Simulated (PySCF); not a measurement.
# NMR parameters of (Me2Al-mu-NMe2)2

(Me2Al-mu-NMe2)2, C8H24Al2N2, point group C2v.

Bonds: Al1-C2, Al1-C3, Al1-N4, Al1-N10, N4-C5, N4-C6, N4-Al7, Al7-C8, Al7-C9, Al7-N10, N10-C11, N10-C12. C2 carries H13, H14, H15; C3 carries H16, H17, H18; C5 carries H19, H20, H21; C6 carries H22, H23, H24; C8 carries H25, H26, H27; C9 carries H28, H29, H30; C11 carries H31, H32, H33; C12 carries H34, H35, H36.

GIAO calculations in PySCF 2.14.0 with density-fitted response routines on the PBE0-D3(BJ)/def2-SVP structure: isolated species, non-relativistic, equivalent atoms averaged; basis pcSseg-1 (pcSseg-2 on Al).

Question: Give the isotropic shieldings (ppm) with B3LYP, PBE, PBE0.

Answer: 
| atoms | environment | B3LYP | PBE | PBE0 |
| --- | --- | --- | --- | --- |
| Al1/Al7 | aluminium bonded to 2 C, 2 N | 382.4 | 374.3 | 390.6 |
| N4/N10 | nitrogen bonded to 2 C, 2 Al | 226.8 | 223.2 | 234.0 |
| C5/C6/C11/C12 | carbon bonded to N, 3 H | 136.3 | 136.4 | 142.2 |
| C2/C3/C8/C9 | carbon bonded to Al, 3 H | 193.5 | 194.5 | 198.1 |
| H19/H20/H21/H22/H23/H24/H31/H32/H33/H34/H35/H36 | hydrogen on a carbon bonded to N | 29.09 | 28.84 | 28.99 |
| H13/H14/H15/H16/H17/H18/H25/H26/H27/H28/H29/H30 | hydrogen on a carbon bonded to Al | 32.12 | 31.91 | 31.99 |
| HOMO–LUMO gap (eV) | – | 7.07 | 5.49 | 7.55 |

Question: And the chemical shifts, against references computed in the same way?

Answer: 
| atoms | nucleus, reference | B3LYP | PBE | PBE0 |
| --- | --- | --- | --- | --- |
| Al1/Al7 | $^{27}$Al, [Al(H2O)6]3+ | 188.8 | 186.5 | 185.6 |
| N4/N10 | $^{15}$N, NH3 | 36.8 | 41.9 | 31.6 |
| C5/C6/C11/C12 | $^{13}$C, TMS | 42.9 | 43.6 | 42.2 |
| C2/C3/C8/C9 | $^{13}$C, TMS | -14.2 | -14.4 | -13.7 |
| H19/H20/H21/H22/H23/H24/H31/H32/H33/H34/H35/H36 | $^{1}$H, TMS | 2.29 | 2.35 | 2.28 |
| H13/H14/H15/H16/H17/H18/H25/H26/H27/H28/H29/H30 | $^{1}$H, TMS | -0.74 | -0.72 | -0.72 |

Question: Which part of the shielding of Al1/Al7 depends on the functional?

Answer: Diamagnetic: B3LYP 803, PBE 804, PBE0 803 ppm; paramagnetic: B3LYP -421, PBE -430, PBE0 -413 ppm. The diamagnetic part, set mainly by inner electrons, hardly moves; the paramagnetic part goes with low-lying magnetically allowed excitations and carries the spread.

Experimental scales use liquid or dissolved standards, which lie at an offset from isolated NH3 (liquid NH3: subtract about 20 ppm).

Wall times with 36 atoms in the input: B3LYP/pcSseg-1 Al:pcSseg-2 NMR shielding, 1.7 min; PBE0/pcSseg-1 Al:pcSseg-2 NMR shielding, 2.1 min; PBE/pcSseg-1 Al:pcSseg-2 NMR shielding, 2.7 min. They ran on 2 threads of AMD EPYC 7R43. Each time covers all that its run computed. The hosts were shared with other jobs.
